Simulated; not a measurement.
Coupled-cluster diagnostics for Li3Si (the lowest doublet isomer of a short search).

Geometry of the doublet (PBE-D4/def2-TZVP):

```xyz
4

Li    1.022   -1.428    1.627
Li   -0.239    1.676   -1.692
Li   -1.575   -0.497    0.134
Si    0.792    0.248   -0.068
```

Correlated methods freeze 5 core orbitals; core or outer-core shells of Li are correlated, in sets that lack core-valence functions. At PBE0-D4/def2-TZVP a triplet of charge 1 lies 0.22 eV below the restricted singlet at the same geometry. At PBE0-D4/def2-TZVPD a triplet of charge -1 lies 0.26 eV below the restricted singlet at the same geometry. The structure comes from a short search, and lower isomers may exist.

Geometry of the charge 0 quartet (PBE-D4/def2-TZVP):

Cartesian coordinates in Å:
```
Li 0.816 -2.679 0.834
Li -1.271 1.640 0.602
Li 0.322 1.464 -1.563
Si 0.133 -0.424 0.127
```

(1) Estimate the CCSD(T) correlation energy, the shares of MP2 and (T), T1 and the reference's ⟨S²⟩ for: charge 0, doublet, own geometry in def2-TZVPP; charge 0, doublet, own geometry in def2-TZVPD; charge 0, quartet, own geometry in def2-TZVPP; charge 1, singlet, vertical in def2-TZVPP; charge -1, singlet, vertical in def2-TZVPD; and the rough time on 4 threads of Intel Xeon on a shared host.

Results:

(1) 
```csv
state,basis,correlation (eV),MP2 share (%),(T) share (%),T1,⟨S²⟩ (pure),wall time,remarks
"charge 0, doublet, own geometry",def2-TZVPP,-7.196,79.8,4.3,0.092,1.56 (0.75),25 s,"large T1, spin-contaminated"
"charge 0, doublet, own geometry",def2-TZVPD,-7.069,79.6,4.1,0.094,1.55 (0.75),23 s,"large T1, spin-contaminated"
"charge 0, quartet, own geometry",def2-TZVPP,-6.565,82.2,3.2,0.024,3.77 (3.75),17 s,–
"charge 1, singlet, vertical",def2-TZVPP,-6.862,82.2,3.0,0.010,0.00 (0.00),13 s,restricted SCF unstable
"charge -1, singlet, vertical",def2-TZVPD,-8.653,87.1,6.5,0.030,0.00 (0.00),52 s,"large T1, restricted SCF unstable"
```
Customary marks for T1 are 0.02 (closed shells), 0.045 (open shells) and about 0.05 (3d metals). T1 exceeds 0.02 in 4 of 5 rows and 0.045 in 2; the higher it lies, the less the single-reference result can be trusted.
